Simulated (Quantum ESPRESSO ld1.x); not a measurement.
Md LXXXVIII, 14 electrons, occupied as [Ne] 3s2 3p2 (the NIST ground configuration). All-electron calculation, Dirac Kohn-Sham, relativistic LDA (MacDonald-Vosko exchange, VWN5 correlation), spin-unpolarised, spherical densities, point nucleus; open shells fill j = l - 1/2 first. Program: ld1.x of Quantum ESPRESSO 7.5.

Radial electron density D(r) = 4 pi r^2 rho(r):

r (bohr)  D(r) (e/bohr)
0.00117           46.62
0.001452          58.95
0.001802          73.50
0.002218          89.45
0.002753          107.5
0.003417          125.8
0.00424           142.8
0.005221          155.6
0.006479          163.0
0.008042          162.6
0.009981          154.8
0.01229           143.4
0.01525           133.8
0.01893           133.6
0.02349           145.5
0.02892           161.9
0.0359            169.1
0.04455           152.7
0.05529           115.5
0.06862           78.16
0.08449           58.75
0.1049            50.50
0.1301            37.71
0.1615            18.94
0.1989            5.877
0.2468           0.9184
0.3063          0.06523
0.3802         0.001772

D(r) has 2 maxima, at r = 0.00713, 0.0348 bohr, and minima at 0.0171 bohr, inside which lie 2.24 electrons.

Timing: the run behind this took 0.64 s on one thread of Intel Xeon at 2.6 GHz. The host was shared, so the time is rough.
